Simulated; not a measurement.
Reactions of C₂H₉BOSi (`B[SiH](C)OC`).

Program: an electronic-structure code. Geometries: PBE0-D4/def2-TZVP. ΔE: electronic, gas phase. CBS: MP2 limit from def2 TZ/QZ plus the TZ coupled-cluster correction, frozen cores. This one scheme is used for every species. For Ge outer-core shells are correlated without core-valence functions, which leaves a few kJ/mol of doubt a bond. Scalar relativity is left out up to krypton. One conformer a species, not always the lowest.

```tsv
reaction	CCSD(T)/CBS(def2) (eV)
`B[SiH](C)OC` + `C#CO` → `B[SiH2]OC` + `CC#CO`	0.31
`B[SiH](C)OC` + H₂O → `CO[SiH](C)O` + BH₃	?
`B[SiH](C)OC` + `FCCCl` → `BCCCl` + `CO[SiH](C)F`	-2.91
`B[SiH](C)OC` + NH₃ → `CO[SiH](C)N` + BH₃	?
`B[SiH](C)OC` + HCl → `CO[SiH](C)Cl` + BH₃	-1.46
`B[SiH](C)OC` + H–F → `B[SiH](F)OC` + CH₄	-1.58
`B[SiH](C)OC` + `CO[SiH2][NH][GeH3]` → `CO[SiH](C)[GeH3]` + `BN[SiH2]OC`	-1.75
`B[SiH](C)OC` + `OB(S)Cl` → `CO[SiH](C)Cl` + `BB(O)S`	-0.39
`B[SiH](C)OC` + `CN[SiH2][SiH3]` → `BN(C)[SiH2][SiH3]` + `CO[SiH2]C`	?
`B[SiH](C)OC` → `B[SiH](C)CO`	1.13
```

(1) Fill in the missing values. (Best estimate.)

Largest T1 diagnostic: 0.014, for `BB(O)S`.

Answers

(1) Computed: `B[SiH](C)OC` + H₂O → `CO[SiH](C)O` + BH₃: -1.40 eV; `B[SiH](C)OC` + NH₃ → `CO[SiH](C)N` + BH₃: -0.91 eV; `B[SiH](C)OC` + `CN[SiH2][SiH3]` → `BN(C)[SiH2][SiH3]` + `CO[SiH2]C`: -1.88 eV.

Wall-clock times of runs on species here (2 to 15 atoms): PBE0-D4/def2-TZVP relaxation (26 runs), 0.65 s to 2.6 min each on 2 to 8 threads, plus one NVIDIA H100 GPU for 2 of the runs; PBE0-D4/def2-TZVP vibrational analysis (22 runs), 0.8 s to 4.5 min each on 2 to 8 threads. They ran on various AMD EPYC, Arm Neoverse and Intel Xeon processors (where recorded). Some hosts and some GPUs were shared, and the program was a development build.
